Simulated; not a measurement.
All-electron atom: the magnesium ion Mg4+ in [He] 2s2 2p3.75 3p0.25 (fractional occupations, a model configuration).

Calculated with a radial shooting solver on a logarithmic mesh with Libxc functionals: Dirac Kohn-Sham, exchange-only B88, spin-unpolarised, spherical densities, finite nucleus; open shells are shared between the two j in proportion to 2j + 1; Fermi nuclear charge, rms radius 3.057 fm.

Energy parts (eV):
part                  energy
total              -5205.582
kinetic             5223.283
electron-nucleus  -11803.689
Hartree             1743.641
exchange            -368.817

Orbitals (lengths in bohr, moments of r in powers of bohr; <r^-3> diverges for s and p1/2):
| orbital | occ. | eigenvalue (eV) | <r^2> | <r^-3> | <r> | <1/r> |
|---|---|---|---|---|---|---|
| 1s1/2 | 2 | -1365.887 | 0.02292 | - | 0.1304 | 11.64 |
| 2s1/2 | 2 | -163.8821 | 0.4934 | - | 0.6448 | 2.271 |
| 2p1/2 | 1.25 | -132.6496 | 0.4450 | - | 0.5982 | 2.180 |
| 2p3/2 | 2.5 | -132.2810 | 0.4472 | 31.94 | 0.5998 | 2.173 |
| 3s1/2 | 0 | -47.3265 | 4.047 | - | 1.886 | 0.7444 |
| 3p1/2 | 0.0833333 | -39.9989 | 4.596 | - | 1.998 | 0.6871 |
| 3p3/2 | 0.166667 | -39.9448 | 4.609 | 4.674 | 2.001 | 0.6857 |
| 3d3/2 | 0 | -30.5788 | 5.102 | 0.3900 | 2.094 | 0.5726 |
| 3d5/2 | 0 | -30.5742 | 5.104 | 0.3893 | 2.094 | 0.5725 |

The highest occupied level is 3p3/2 at -39.945 eV. The configuration is held as typed, so some empty levels lie below it. Summed over all electrons, <r^2> = 3.858 bohr^2, which gives a Langevin (diamagnetic) susceptibility term of -3.06 x 10^-6 cm^3/mol. The density falls to 0.001 e/bohr^3 at r = 2.59 bohr.

Time and hardware: the calculation behind this needed 0.06 s (wall time) on one thread (processor not recorded).
